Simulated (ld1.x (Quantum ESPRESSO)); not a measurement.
## What one change does to a pseudopotential (Np, PAW)

* Element: Np (Z = 93)
* Generator: ld1.x (Quantum ESPRESSO) 7.5
* Type: PAW
* Functional: PBE
* Relativity: scalar-relativistic
* Frozen core: [Xe] 4f14 5d10
* Valence charge: 15
* Reference configuration: 5f5 6s2 6p6 6d0 7s2 7p0
* Partial waves: 6s (bound): rcut 1.85, rcutus 1.95 bohr; 7s (bound): rcut 1.85, rcutus 1.95 bohr; 6p (bound): rcut 2.65, rcutus 2.90 bohr; 7p (bound, empty): rcut 2.65, rcutus 2.90 bohr; 6d (bound, empty): rcut 3.15, rcutus 3.70 bohr; 6d channel at 4.15 Ry: rcut 3.15, rcutus 3.70 bohr; 5f (bound): rcut 1.40, rcutus 1.75 bohr; 5f channel at 0.85 Ry: rcut 1.40, rcutus 1.75 bohr
* Local potential: all-electron potential smoothed inside 3.05 bohr (lloc = -2)
* Core correction: a·sin(br)/r model core, default radius (ld1.x builds one for every PAW set, though the input has nlcc=.false.)
* Augmentation charge: BESSEL, radius 1.50 bohr

Change: all radii but the core radius scaled by about 1.04 (s 2.04, p 3.02, d 3.86, f 1.82 bohr, rcut 1.92/2.76/3.28/1.46); local potential all-electron potential smoothed inside 3.18 bohr (lloc = -2); augmentation BESSEL, radius 1.56 bohr.

Cutoffs: the cutoffs (Ry, on a coarse ladder) from which the occupation-weighted sum of valence levels, in a spherical-Bessel basis at the reference potential, stays within 10 and 1 mRy of its value at 400 Ry; they do not see the model core or the augmentation charge, which bear on the density cutoff. Errors are all-electron minus pseudo energies relative to the spin-unpolarised reference configuration.

Problem. How do hardness, ghosts and transferability respond?

Solution. The potential gets neither clearly harder nor softer (45 Ry and 70 Ry → 45 Ry and 70 Ry); the f channel sets the loose cutoff, while the largest relative change is in p, which becomes softer; the number of tests with a reliable result goes from 7 to 3 (the test run of the changed file stopped, so its transferability is not established); of the 3 tests that both files solve, the error grows in 1 and shrinks in 1 by more than 15 % and 0.3 meV (median size 35.7 → 26.3 meV); neither file shows a bound ghost.

| quantity | base | changed |
| --- | --- | --- |
| cutoff, loose | 45 Ry | 45 Ry |
| cutoff, tight | 70 Ry | 70 Ry |
| loose cutoff by channel (10 mRy a level) | s 12 Ry, p 8 Ry, f 40 Ry | s 10 Ry, p 6 Ry, f 35 Ry |
| bound ghosts | none | none |
| tests with a reliable result | 7 of 7 | 3 of 7 (the test run stopped) |
| error for 5f4 6s2 6p6 6d1 7s2 7p0, meV [ΔE 0.98 eV] | +55 | +54 |
| error for 5f4 6s2 6p6 6d1 7s1 7p0, meV [ΔE 7.79 eV] | +36 | +26 |
| error for 5f4 6s2 6p6 6d1 7s0 7p0, meV [ΔE 20.05 eV] | +2.4 | -25 |
| lowest overlap eigenvalue by channel | s 0.33, p 0.08, d 0.89, f 1.00 | s 0.30, p 0.07, d 0.92, f 1.00 |

Of two timed runs behind this, the shorter took 3.1 s of wall time and the longer 4.1 s, on one thread (processor not recorded).
